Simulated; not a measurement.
Values are calculated unless marked as measured or tabulated.
Dynamic dipole polarisability and lines of the uranium ion U6+, [Rn]. Code: a radial shooting solver on a logarithmic mesh with Libxc functionals. Model: scalar-relativistic Kohn-Sham, LB94 model potential, spin-polarised, spherical densities, finite nucleus; Fermi nuclear charge, rms radius of each element as measured or else 0.836 A^(1/3) + 0.57 fm. Time-dependent linear response with the Hartree and adiabatic LDA kernel, continuum included through the Sternheimer equations, no spin-orbit coupling, so fine structure and intercombination lines are absent. Lines are the poles of the dipole polarisability below minus the highest occupied eigenvalue, found on a grid refined at the orbital gaps; the lowest seven at most are given, and weak or close lines can be missed. The first line takes the name of the lowest orbital gap if no other gap lies below it; otherwise a line is named after a gap within 0.6 % of it, if that gap stands alone.

| photon energy (eV) | alpha (bohr^3) |
|---|---|
| 0 | 5.028 |
| 4.623 | 5.101 |
| 10.787 | 5.458 |
| 16.951 | 6.270 |
| 23.115 | 8.098 |
| 29.279 | 13.64 |
| 35.443 | -0.02415 |
| 41.607 | -11.67 |
| 47.771 | -4.397 |
| 53.935 | -1.953 |
| 60.099 | 22.88 |
| 66.263 | -1.020 |
| 72.427 | -0.9609 |
| 78.591 | -0.3986 |
| 84.755 | -0.04401 |
| 90.919 | 0.9372 |

Lines (eV, oscillator strength): 34.603 (35.83 nm, 6p-6d), f = 2.86; 36.753 (33.73 nm, unassigned), f = 4.47; 58.668 (21.13 nm, unassigned), f = 0.147; 60.169 (20.61 nm, 6p-8s), f = 0.282; 70.759 (17.52 nm, 6p-8d), f = 0.00800; 71.515 (17.34 nm, unassigned), f = 0.0924; 75.452 (16.43 nm, 6s-7p), f = 0.0176. Higher lines, where found, are left out when the end of the mesh affects them. Those listed give 86 % of the static polarisability (sum of f/w^2). Orbital energy gaps for comparison: 6p-6d 29.600 eV; 6p-7s 36.035 eV; 6p-7d 58.008 eV; 6p-8s 60.099 eV; 6p-8d 70.571 eV.

Time and hardware: the run behind this needed 15 s (wall time) on one thread (processor not recorded).
